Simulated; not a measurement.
Two members of one family (Series GaMe2X), computed with an electronic-structure code in the gas phase. The two geometries come from different levels. Binding counts from free atoms in the multiplicity of their measured ground term, without zero-point energy. A dash marks a value that wasn't run or was left out as unsound. The structures are stationary points that may keep the symmetry of their start. Remarks come from the PBE and PBE0 runs and from stability tests at other levels; not every state was tested. HOMO above LUMO (over both spins in singlets and doublets, within one spin in higher multiplets; at PBE or PBE0), or a gap under 0.15 eV within one spin, warns that the state may not be the lowest or that an electron is smeared out.

First: GaMe2(CCH) (singlet, charge 0, PBE0-D4/def2-SVP geometry).

```csv
atom,x (Å),y (Å),z (Å)
Ga1,0.018,-0.050,0.032
C2,0.081,-1.729,-0.982
H3,-0.675,-2.433,-0.596
H4,1.061,-2.219,-0.865
H5,-0.109,-1.569,-2.053
C6,0.457,0.094,1.939
H7,1.523,-0.134,2.098
H8,-0.117,-0.639,2.528
H9,0.255,1.100,2.330
C10,-0.509,1.554,-0.904
C11,-0.845,2.566,-1.501
H12,-1.140,3.458,-2.027
```

```csv
level,HOMO (eV),LUMO (eV),gap (eV),vertical triplet (eV),binding per atom (eV)
PBE-D4/def2-SVP,-6.16,-1.96,4.20,–,4.08
PBE-D4/def2-TZVP,-6.28,-2.06,4.22,4.13,4.06
r2SCAN-D4/def2-TZVP,-6.50,-1.83,4.67,4.18,4.00
B3LYP-D4/6-31G,-6.98,-1.24,5.74,–,3.98
PBE0-D4/def2-SVP,-7.39,-1.17,6.23,–,4.03
```

Second: GaMe2(NH2) (singlet, charge 0, r2SCAN-D4/def2-SVP geometry).

```
atom   x (Å)   y (Å)   z (Å)
 Ga1   0.048  -0.096  -0.085
  C2   0.642  -0.177   1.786
  H3   1.383  -0.976   1.950
  H4  -0.214  -0.363   2.455
  H5   1.091   0.780   2.099
  C6  -1.178   1.231  -0.856
  H7  -1.413   1.012  -1.910
  H8  -0.733   2.239  -0.808
  H9  -2.123   1.270  -0.290
 N10   0.696  -1.371  -1.210
 H11   1.340  -2.106  -0.937
 H12   0.462  -1.443  -2.195
```

Question: Estimate how these quantities change from the first to the second (second minus first).

Answer: 
```csv
level,Δ HOMO (eV),Δ LUMO (eV),Δ gap (eV),Δ vertical triplet (eV),Δ binding per atom (eV)
PBE-D4/def2-SVP,0.72,1.56,0.84,–,-0.42
PBE-D4/def2-TZVP,0.63,1.48,0.85,1.01,-0.41
r2SCAN-D4/def2-TZVP,0.59,1.56,0.96,1.00,-0.39
B3LYP-D4/6-31G,0.55,1.43,0.89,–,-0.38
PBE0-D4/def2-SVP,0.57,1.55,0.98,–,-0.41
```

Remarks: gap within one spin near zero at PBE or PBE0 (triplet).

Time and hardware: 21 timed runs behind this (inputs of 12 atoms) took 1.2 to 57 s of wall time each (median 4.3 s), on 4 threads of Intel Xeon Platinum 8259CL or Intel Xeon at 2.5 GHz. Of these: PBE-D4/def2-SVP single point (2 runs), 1.2 to 2.6 s each; B3LYP-D4/6-31G single point (2 runs), 1.4 to 3.2 s each; PBE-D4/def2-TZVP single point (6 runs), 2.1 to 8 s each; PBE0-D4/def2-TZVP single point (2 runs), 3 to 6.5 s each; r2SCAN-D4/def2-TZVP single point (5 runs), 4.6 to 16 s each; r2SCAN-D4/def2-SVP relaxation, 57 s. Launch command of the longest: `dft run in.yaml --threads 4 --pin off --events-out ev --progress --plain --max-ram 3916MiB`. This isn't a like-for-like benchmark. The hosts were shared with other jobs. The program was a development build.
